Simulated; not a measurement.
Stepwise reaction of `[CH3][SnH]([CH3])[OH]` with water, as a gas-phase model of exchange steps in deposition or etching. ΔE in kJ/mol; ΔG adds harmonic PBE0-D4 terms to CCSD(T)/CBS, at 1 bar.

Isolated molecules relaxed with PBE0-D4/def2-TZVP; ΔE leaves out vibrations. CBS: MP2 limit from def2 TZ/QZ plus the TZ coupled-cluster correction, frozen cores. This one scheme is used for every species. Functionals use def2-TZVPP. B3LYP here is the variant with VWN-RPA as its local correlation; programs differ in this. Elements past krypton have def2 core potentials. For Sn outer-core shells are correlated without core-valence functions, which leaves a few kJ/mol of doubt a bond. Each species was taken in one conformer, which may not be the lowest.

```
step                                                      reaction  PBE-D4  B3LYP-D4  ωB97M-V  CCSD(T)/CBS  ΔG(600 K)
   1  `[CH3][SnH]([CH3])[OH]` + H₂O → `[CH3][SnH]([OH])[OH]` + CH₄   -54.0     -58.4    -54.1        -49.7      -36.0
```

(1) Give the row of step 2, `[CH3][SnH]([OH])[OH]` + H₂O → `[OH][SnH]([OH])[OH]` + CH₄. (An estimate is asked.)

(2) By hand: ΔE of the 2 steps together at CCSD(T)/CBS.

## Answers

(1) The program gave:
```csv
step,reaction,PBE-D4,B3LYP-D4,ωB97M-V,CCSD(T)/CBS,ΔG(600 K)
2,`[CH3][SnH]([OH])[OH]` + H₂O → `[OH][SnH]([OH])[OH]` + CH₄,-43.1,-47.3,-44.2,-40.5,-26.5
```

(2) (-49.7) + (-40.5) = -90.2 kJ/mol, or -45.1 kJ/mol a step.

In ΔE each step is higher than the one before. All are downhill at CCSD(T)/CBS. ΔG lies between -36.0 and -26.5 kJ/mol a step. PBE-D4 differs from CCSD(T)/CBS by -4.3 to -2.6 kJ/mol a step. Isolated molecules leave out the surface, adducts and barriers. Largest T1 diagnostic: 0.014.

Wall-clock times of runs on species here (3 to 12 atoms): PBE-D4/def2-TZVPP single point (5 runs), 0.25 to 2.9 s each; B3LYP-D4/def2-TZVPP single point (5 runs), 0.25 to 5.5 s each; PBE0-D4/def2-TZVP relaxation (5 runs), 0.8 to 83 s each; CCSD(T)/def2-TZVPP single point (5 runs), 0.3 s to 4.9 min each. They ran on 2 to 4 threads of Arm Neoverse V1 or Arm Neoverse V2 (where recorded). Some hosts were shared with other jobs. The program was a development build.
